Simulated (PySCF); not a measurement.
Someone meant to run WB97X/6-31G (PySCF) on CHF₂NOSi (SMILES O=C=N[SiH](F)F), singlet, geometry from GFN2-xTB.

Input for PySCF:
```python
from pyscf import gto, scf, dft

mol = gto.Mole()
mol.atom = '''
    Si   -0.915342    0.040981    0.296196
    F    -1.499958   -1.326471   -0.258831
    F    -1.547599    1.145174   -0.651988
    N     0.754687    0.030336   -0.024084
    C     1.933682    0.038898    0.132359
    O     3.080848    0.045338    0.219819
    H    -1.288883    0.249482    1.666502
'''
mol.basis = '6-31g'
mol.charge = 0
mol.spin = 0
mol.verbose = 3
mol.build()

mf = dft.RKS(mol)
mf.xc = 'wb97x'
mf.omega = 0
mf.kernel()
```

Output, abridged:

```
converged SCF energy = -702.709888377099
```

**Question.** What went wrong, and how is it mended?

**Answer.** mf.omega = 0 was set on a range-separated functional. The run ends without an error, but with the wrong result: -702.70989 Eh against -657.71726 Eh for the correct input (-44.99 Eh). Mend: drop the line.
```diff
 mf.xc = 'wb97x'
-mf.omega = 0
 mf.kernel()
```
